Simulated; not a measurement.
The numbers below are computed, except where a source is named.
Question: The oganesson ion Og0.5+, 117.5 electrons, occupied as [Rn] 5f14 6d10 7s1.5 7p6 (fractional occupations, a model configuration). Code: a radial shooting solver on a logarithmic mesh with Libxc functionals. Model: Dirac Kohn-Sham, PBE, spin-unpolarised, spherical densities, point nucleus. Some entries of the table are withheld. Estimate them.

| orbital | occ. | eigenvalue (eV) | <1/r> (bohr^-1) |
|---|---|---|---|
| 1s1/2 | 2 | -224869.8 | 229.7 |
| 2s1/2 | 2 | -47052.65 | 62.84 |
| 2p1/2 | 2 | -45559.62 | (1) |
| 2p3/2 | 4 | -30598.64 | (2) |
| 3s1/2 | 2 | -12762.26 | 21.23 |
| 3p1/2 | 2 | -12123.78 | 20.94 |
| 3p3/2 | 4 | -8464.697 | 12.57 |
| 3d3/2 | 4 | -7632.499 | 12.47 |
| 3d5/2 | 6 | -7063.604 | 11.44 |
| 4s1/2 | 2 | -3759.866 | (3) |
| 4p1/2 | 2 | (4) | 8.632 |
| 4p3/2 | 4 | (5) | 5.819 |
| 4d3/2 | 4 | -1989.487 | (6) |
| 4d5/2 | 6 | -1831.902 | (7) |
| 4f5/2 | 6 | -1296.339 | 5.074 |
| 4f7/2 | 8 | -1249.186 | 4.936 |
| 5s1/2 | 2 | -1043.977 | (8) |
| 5p1/2 | 2 | -910.7347 | 3.896 |
| 5p3/2 | 4 | -594.7859 | 2.816 |
| 5d3/2 | 4 | -417.1534 | 2.621 |
| 5d5/2 | 6 | -375.1184 | 2.467 |
| 6s1/2 | 2 | -227.9960 | 1.839 |
| 6p1/2 | 2 | -177.1286 | 1.715 |
| 5f5/2 | 6 | -161.9058 | 2.138 |
| 5f7/2 | 8 | -152.1366 | 2.081 |
| 6p3/2 | 4 | -101.5406 | 1.262 |
| 6d3/2 | 4 | -44.1096 | 1.039 |
| 6d5/2 | 6 | -37.1357 | 0.9696 |
| 7s1/2 | 1.5 | -32.5451 | 0.7511 |
| 7p1/2 | 2 | -19.2544 | (9) |
| 7p3/2 | 4 | -9.3132 | (10) |

Answer: 
(1) 2p1/2 <1/r> (bohr^-1): 62.09
(2) 2p3/2 <1/r> (bohr^-1): 30.62
(3) 4s1/2 <1/r> (bohr^-1): 8.821
(4) 4p1/2 eigenvalue (eV): -3461.183
(5) 4p3/2 eigenvalue (eV): -2399.494
(6) 4d3/2 <1/r> (bohr^-1): 5.651
(7) 4d5/2 <1/r> (bohr^-1): 5.279
(8) 5s1/2 <1/r> (bohr^-1): 4.040
(9) 7p1/2 <1/r> (bohr^-1): 0.6406
(10) 7p3/2 <1/r> (bohr^-1): 0.4450

The run behind this took 0.31 s on one thread of Arm Neoverse N1. The host was shared with other jobs.
